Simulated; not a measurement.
The numbers below are computed, except where a source is named.
Al4+, 9 electrons, occupied as [He] 2s1.5 2p5 3p0.5 (fractional occupations, a model configuration). Code: a radial shooting solver on a logarithmic mesh with Libxc functionals. Model: scalar-relativistic Kohn-Sham, PBEsol, spin-unpolarised, spherical densities, point nucleus.

Unscreened Slater integrals over Kohn-Sham orbitals (eV).

\begin{tabular}{lr}
integral & value \\ \hline
F0(3p,3p) & 12.890 \\
F2(3p,3p) & 6.6037 \\
F0(3p,2p) & 17.333 \\
F2(3p,2p) & 3.5324 \\
G0(3p,2p) & 1.4957 \\
G2(3p,2p) & 1.5167 \\
F0(3p,2s) & 17.096 \\
G1(3p,2s) & 1.1727 \\
F0(3p,1s) & 19.438 \\
G1(3p,1s) & 1.1764 \\
F0(2p,2p) & 44.907 \\
F2(2p,2p) & 20.795 \\
F0(2p,2s) & 42.728 \\
G1(2p,2s) & 25.476 \\
F0(2p,1s) & 62.826 \\
G1(2p,1s) & 8.7679 \\
F0(2s,2s) & 41.292 \\
F0(2s,1s) & 58.253 \\
G0(2s,1s) & 4.8005 \\
F0(1s,1s) & 213.06 \\
\end{tabular}

Derived for the open shells (J is the average intra-shell exchange parameter used in DFT+U). 2p: J = F2/5 = 4.159 eV. 3p: J = F2/5 = 1.321 eV.

Time and hardware: the calculation behind this took 0.06 s of wall time on one thread (processor not recorded).
